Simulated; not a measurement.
Problem. Coherent X-ray form factor from a spherical all-electron density. Calculated with a radial shooting solver on a logarithmic mesh with Libxc functionals: scalar-relativistic Kohn-Sham, LDA (Slater exchange, Perdew-Wang correlation), spin-polarised, spherical densities, finite nucleus; Fermi nuclear charge, rms radius of each element as measured or else 0.836 A^(1/3) + 0.57 fm.

sin(theta)/lambda (1/angstrom),f0 (electrons)
0.05,97.205
0.1,94.929
0.15,91.463
0.2,87.202
0.25,82.552
0.3,77.848
0.4,69.124
0.5,61.819
0.6,55.849
0.8,46.729
1,40.044
1.25,33.748
1.5,28.734
2,20.996

The species is in the configuration that NIST lists as its ground one. Which atom or ion scatters so?

Solution. The nobelium ion No4+, [Rn] 5f12. Extrapolating in s^2 from the first two rows gives f0(0) = 98.0, near the electron count 98; among species with that count, the fall with angle is slower the higher Z, and the table is that of Z = 102; from so few rows the species is fixed only to a neighbour or two.

The run behind this needed 0.47 s of wall time on one thread (processor not recorded).
